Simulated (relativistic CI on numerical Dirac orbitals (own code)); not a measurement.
**Sensitivity of the levels of Lv23+ to α and to the nuclear radius**

Method of calculation: Dirac-Coulomb-Breit CI, separate exchange-only KLI orbitals for each configuration, derivatives by finite differences, unscaled Slater integrals, QED left out (own radial code, finite nucleus).

Configurations in the expansion (outside the closed core [Rn]): 5f⁷.

With x = (α/α₀)² − 1 an excitation energy changes as ω = ω₀ + qx; K = 2q/ω₀ is the relative enhancement. Terms are leading LS components, so labels can repeat. The field-shift factor is F = δν/δ⟨r²⟩ for the transition from the lowest level.

Lowest level 5f⁷ ⁴D°7/2.

```csv
Level,ω₀ (cm⁻¹),q (cm⁻¹),K,F (GHz/fm²)
5f⁷ ⁸S°7/2,50033.2,61030,2.44,48
5f⁷ ⁴D°5/2,76210.3,58550,1.54,52.8
5f⁷ ⁴H°9/2,77383.8,55680,1.44,51.4
5f⁷ ⁴K°17/2,86527.5,55810,1.29,53.8
5f⁷ ⁴D°7/2,90554.7,67470,1.49,61.5
5f⁷ ⁴H°11/2,93198.0,58860,1.26,57.1
5f⁷ ⁶P°3/2,96027.9,69290,1.44,63.9
5f⁷ ²I°13/2,97145.1,57930,1.19,57.6
5f⁷ ²G°9/2,101483.9,58760,1.16,59
5f⁷ ⁴K°15/2,106437.3,63310,1.19,62.9
5f⁷ ⁴D°5/2,114751.5,66490,1.16,66.8
5f⁷ ⁴H°11/2,114868.2,60680,1.06,63.4
5f⁷ ⁸S°7/2,119619.2,103000,1.72,89.4
```

At this charge energies of transitions that change n are usually good to better than 1 %, and those within a shell (Δn = 0) to a few per cent. Terms inside the open d or f shell come out 10 to 20 % too wide with unscaled integrals.
